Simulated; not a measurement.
A set of 12 reactions (group exchange), with CCSD(T)/CBS values in kJ/mol:

```
                                                                reaction      ΔE
                   `CB(O)C(=N)S` + `O/C=C\F` → `CB(O)/C=C/F` + `N=C(O)S`   -69.1
                         `CC[SiH2]C=S` + SiH₄ → `[SiH3]C[SiH2]C=S` + CH₄   -62.4
             `COC(F)(F)Cl` + `C[SiH](F)F` → `CC[SiH](F)F` + `OC(F)(F)Cl`   -29.3
                  `C=[CH][Zn][SiH3]` + `BF` → `[BH2][Zn][SiH3]` + `C=CF`   231.7
             `C[N](C)[Zn][NH2]` + `F[SiH3]` → `[NH2][Zn][SiH2]F` + `CNC`   -10.1
                `C=[CH][Zn][SiH3]` + CH₃NH₂ → `N[CH2][Zn][SiH3]` + `C=C`    29.5
                                       `NCC(O)O` + CH₄ → `CC(O)CN` + H₂O    -3.1
                     `CC1(C)CCCC1` + `CC1=NC1` → `CCC1=NC1` + `CC1CCCC1`    10.3
`[CH3][Al]([GaH2])[BH]Cl` + `CNCO` → `OCNBCl` + `[CH3][Al]([CH3])[GaH2]`  -232.2
  `[CH3][Al]([GaH2])[BH]Cl` + `CCO` → `[CH3][Al]([CH3])[GaH2]` + `OCBCl`   -62.8
       `CC[CH2][GeH3]` + `OC[O][GaH][F]` → `[F][GaH][O][GeH3]` + `CCCCO`   -39.9
         `COC(=O)CC(=O)C(F)(F)F` + `C=O` → `O=CCC(=O)C(F)(F)F` + `COC=O`    -5.4
```

Computed with an electronic-structure code on PBE0-D4/def2-TZVP structures; ΔE is electronic, products minus reactants. CCSD(T)/CBS is the MP2 limit (def2-TZVPP, def2-QZVPP) plus CCSD(T) − MP2 in def2-TZVPP, frozen cores. This one scheme is used for every species. Double bonds are as drawn, so ΔE can hold a change between cis and trans. Functionals use def2-TZVPP. B3LYP here is the variant with VWN-RPA as its local correlation; programs differ in this. For Ga, Ge outer-core shells are correlated without core-valence functions, which leaves a few kJ/mol of doubt a bond. Scalar relativity is left out up to krypton. Each species was taken in one conformer, which may not be the lowest. Close contacts that the SMILES don't draw, and that count in the energies: Ga···O 2.12 Å in `OC[O][GaH][F]`.

(1) Give the mean, mean absolute and largest difference (level minus CCSD(T)/CBS, kJ/mol) for: r2SCAN-D4, ωB97X-V, ωB97M-V, PBE, r2SCAN, PBE0, B3LYP, SCS-MP2/def2-TZVPP, CCSD/def2-TZVPP, CCSD(T)/def2-TZVPP, SCS-MP2/def2-QZVPP, HF/CBS(def2), MP2/CBS(def2), CCSD/CBS(def2). (An estimate is asked.)

The largest T1 diagnostic in the set is 0.015, for `C=O` (customary mark 0.02).

CCSD(T)/CBS is a level of theory with its own doubt, and the functionals carry their triple-zeta basis error, so these figures describe this set and don't rank the functionals.

## Answers

(1) The program gave:
```csv
level,mean,mean absolute,largest
r2SCAN-D4,-2.4,5.7,12.9
ωB97X-V,-0.4,4.4,11.8
ωB97M-V,-2.3,4.5,9.9
PBE,-3.4,8.1,-18.6
r2SCAN,-2.6,6.1,13.6
PBE0,-3.2,6.5,-17.4
B3LYP,-2.9,7.3,14.4
SCS-MP2/def2-TZVPP,1.6,4.7,12.5
CCSD/def2-TZVPP,1.2,2.5,5.5
CCSD(T)/def2-TZVPP,1.9,2.4,5.6
SCS-MP2/def2-QZVPP,0.4,4.0,10.1
HF/CBS(def2),-0.8,10.2,-22.8
MP2/CBS(def2),-1.3,6.3,15.3
CCSD/CBS(def2),-0.7,1.2,-2.9
```

Wall-clock times of runs on species here (3 to 21 atoms): PBE0-D4/def2-TZVPP single point (44 runs), 0.2 to 11 s each on 2 to 4 threads, plus one NVIDIA H100 GPU for 4 of the runs; B97M-V/def2-TZVPP single point (42 runs), 0.55 to 18 s each on 2 to 4 threads, plus one NVIDIA H100 GPU for 4 of the runs; MP2/def2-QZVPP single point (32 runs), 4.9 to 43 s each on 2 to 4 threads, plus one NVIDIA H100 GPU for 4 of the runs; PBE0-D4/def2-TZVP vibrational analysis (40 runs), 0.8 s to 5.4 min each on 2 to 4 threads, plus one NVIDIA H100 GPU for 2 of the runs. They ran on various AMD EPYC, Arm Neoverse and Intel Xeon processors (where recorded). Some hosts and some GPUs were shared, so the times are rough. The program was a development build.
